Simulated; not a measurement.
`[NH2][Nb](=[O])([OH])[F]` + CH₄ → `[CH3][Nb](=[O])([OH])[F]` + NH₃  (formal exchange of groups at the Nb–N bond)

Gas-phase electronic energies from the program, PBE0-D4/def2-TZVP geometries. CBS: MP2 limit from def2 TZ/QZ plus the TZ coupled-cluster correction, frozen cores. This one scheme is used for every species. DFT in def2-TZVPP. HSE06 is defined as in plane-wave codes. def2 core potentials past Kr. For Nb outer-core shells are correlated without core-valence functions, which leaves a few kJ/mol of doubt a bond. One conformer a species, not always the lowest.

`[NH2][Nb](=[O])([OH])[F]`:

```xyz
8

N    -0.300    1.446   -0.048
Nb   -0.293   -0.508    0.125
O    -1.135   -1.070   -1.232
O     1.491   -1.154    0.145
F    -1.161   -1.039    1.710
H    -0.771    1.956   -0.780
H     0.205    2.078    0.558
H     1.963   -1.709   -0.477
```

CH₄:

```xyz
5

C     0.000    0.000    0.000
H     0.279    0.247   -1.024
H    -0.862    0.598    0.296
H     0.836    0.213    0.666
H    -0.253   -1.058    0.062
```

`[CH3][Nb](=[O])([OH])[F]`:

Cartesian coordinates in Å:
```
C -1.157 0.346 0.681
Nb 0.413 -0.527 -0.496
O 1.054 -1.741 0.492
O 1.707 0.812 -0.793
F -0.327 -1.257 -2.055
H -0.767 0.717 1.634
H -1.917 -0.411 0.901
H -1.625 1.176 0.142
H 2.619 0.886 -0.506
```

NH₃:

Z-matrix (Å, degrees):
```
N
H 1 1.013
H 1 1.013 2 107.1
H 1 1.013 2 107.1 3 -114.5
```

**Question.** Is it downhill or uphill in electronic energy at CCSD(T)/CBS, and by how much? (Best estimate.)

**Answer.** The program gave: Uphill: ΔE = +1.07 eV.

**Question.** What do these levels give: PBE-D4, BLYP-D4, B97M-V, r2SCANh-D4, ωB97X-V, HSE06, LC-ωPBE, CCSD(T)/def2-SVP, MP2/def2-TZVPP, CCSD(T)/def2-TZVPP, MP2/def2-QZVPP, HF/CBS(def2)? (An estimate is asked.)

**Answer.** The calculation gave: PBE-D4 1.08, BLYP-D4 1.14, B97M-V 1.11, r2SCANh-D4 1.11, ωB97X-V 1.11, HSE06 1.08, LC-ωPBE 1.11, CCSD(T)/def2-SVP 1.23, MP2/def2-TZVPP 1.11, CCSD(T)/def2-TZVPP 1.08, MP2/def2-QZVPP 1.10, HF/CBS(def2) 1.13 eV.

**Question.** What do rigid-rotor, harmonic-oscillator terms from PBE0-D4/def2-TZVP frequencies (298.15 K, 1 bar) make of the CCSD(T)/CBS value? (Estimate.)

**Answer.** The program gave: ΔZPE = -0.02 eV, ΔH = +1.06 eV, ΔS = 18 J/(mol·K), ΔG = +1.01 eV.

Largest T1 diagnostic among the species: 0.022, so the coupled-cluster value is less sure than usual.

Leaving LDA and LC-ωPBE aside and taking each functional with its dispersion term where it has one, the values, not all of them listed here, spread over 0.08 eV, from HSE06-D4 to CAM-B3LYP-D4. At CCSD(T), def2-SVP lies +0.16 eV from the extrapolated value and def2-TZVPP +0.01 eV.

Wall times of runs on species here (4 to 9 atoms): LC-wPBE/def2-TZVPP single point, 0.75 s on 2 threads; CAM-B3LYP-D4/def2-TZVPP single point (4 runs), 0.35 to 2.6 s each on 2 to 4 threads; B3LYP-D4/def2-TZVPP single point (4 runs), 0.4 to 3.3 s each on 2 to 4 threads; wB97X-V/def2-TZVPP single point (4 runs), 0.75 to 6 s each on 2 to 4 threads; PBE0-D4/def2-TZVP relaxation (4 runs), 0.85 to 18 s each on 2 to 4 threads; PBE0-D4/def2-TZVP vibrational analysis (4 runs), 1.7 to 90 s each on 2 to 4 threads. They ran on AMD EPYC 7R13 or Intel Xeon at 2.6 GHz (where recorded). Some hosts were shared, so the times are rough. The program was a development build.
